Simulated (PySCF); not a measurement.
Ranking problems on computed properties.

Species are written as SMILES; each is one conformer at its optimised geometry, gas phase, non-relativistic unless stated. Electronic properties by PySCF.

Dipoles, sizes and rotational constants follow the conformer. The torsions of the flexible species, by atom-mapped SMILES:
- `[O:1]=[CH:2][O:3][c:4]1[cH:5][n:6][cH:7][n:8]1[SiH3:9]`: O1–C2–O3–C4 -2°, C2–O3–C4–C5 -169°
- `[H]/[N:1]=[CH:2]/[CH2:3][O:4][CH:5]=[O:6]`: N1–C2–C3–O4 -146°, C2–C3–O4–C5 -88°, C3–O4–C5–O6 -1°
- `[F:1]/[CH:2]=[C:3]([F:4])\[CH:5]=[CH:6]\[CH2:7][F:8]`: C2–C3–C5–C6 180°, C5–C6–C7–F8 0°
- `[CH2:1]=[C:2]([CH3:3])[C@:4]1([C:5]#[C:6][CH3:7])[CH2:8][SiH2:9]1`: C1–C2–C4–C5 164°
- `[F:1][CH2:2][C:3]#[C:4][CH2:5][CH:6]([F:7])[F:8]`: C4–C5–C6–F7 -71°
- `[F:1][CH2:2][SiH2:3][Si@@H:4]([SiH3:5])[SiH2:6][SiH3:7]`: F1–C2–Si3–Si4 52°, C2–Si3–Si4–Si5 -169°, Si3–Si4–Si6–Si7 -56°
- `[CH2:1]=[CH:2][C:3]1=[CH:4][C:5]([CH3:6])=[CH:7][CH2:8][SiH2:9]1`: C1–C2–C3–C4 180°

The conformers of `O[Si@@H]1NC[SiH2]N[SiH2]N1` aren't listed.

(1) Rank by smallest rotational constant, highest first (GFN2-xTB).
A. `C=C(C)[C@]1(C#CC)C[SiH2]1`
B. `CC(C)C#CC1=CC[SiH2]1`
C. `C(=N\[H])/COC=O`
D. `O=COc1cncn1[SiH3]`
E. `FCC#CCC(F)F`
F. `F/C=C(F)\C=C\CF`

(2) Give the two extremes of that set in cm⁻¹.

(3) Rank by HOMO energy, highest first (PBE0/pcSseg-1 at GFN2-xTB geometries).
A. `O=COC1=CN=CN1[SiH3]`
B. `C1(C=C)[SiH2]CC=C(C)C=1`
C. `N1[Si@@H](O)N[SiH2]N[SiH2]C1`
D. `FC[SiH2][Si@@H]([SiH3])[SiH2][SiH3]`
E. `C=C(C)[C@]1(C#CC)C[SiH2]1`

(4) By how much do the two ends of that ranking differ?

(5) Rank by dipole moment, lowest first (PBE0/pcSseg-1 at GFN2-xTB geometries).
A. `FC[SiH2][Si@@H]([SiH3])[SiH2][SiH3]`
B. `CC(C)C#CC1=CC[SiH2]1`
C. `C=C(C)[C@]1(C#CC)C[SiH2]1`
D. `O=COc1cncn1[SiH3]`

(6) Rank by HOMO–LUMO gap, lowest first (PBE0/pcSseg-1 at GFN2-xTB geometries).
A. `O=COC1=CN=CN1[SiH3]`
B. `CC(C)C#CC1=CC[SiH2]1`
C. `FC[SiH2][Si@@H]([SiH3])[SiH2][SiH3]`
D. `C=C(C)[C@]1(C#CC)C[SiH2]1`
E. `O[Si@@H]1NC[SiH2]N[SiH2]N1`
F. `C=CC1=CC(C)=CC[SiH2]1`

## Answers

(1) C (1.842 GHz), D (0.897 GHz), F (0.792 GHz), A (0.738 GHz), E (0.681 GHz), B (0.485 GHz).

(2) `CC(C)C#CC1=CC[SiH2]1`: 0.0162 cm⁻¹; `[H]/N=C/COC=O`: 0.0614 cm⁻¹.

(3) E (-5.87 eV), B (-6.03 eV), C (-6.55 eV), A (-6.78 eV), D (-8.11 eV).

(4) By 2.24 eV, between `C=C(C)[C@]1(C#CC)C[SiH2]1` and `FC[SiH2][Si@@H]([SiH3])[SiH2][SiH3]`.

(5) B (0.14 D), C (1.05 D), A (1.55 D), D (2.98 D).

(6) F (4.54 eV), D (5.48 eV), A (5.65 eV), B (5.88 eV), E (7.10 eV), C (7.48 eV).

Cost: 9 timed runs behind this (inputs of 11 to 21 atoms) took 17 s to 1.8 min of wall time each (median 57 s), on one thread of various Arm Neoverse processors. The hosts were shared, so the times are rough.
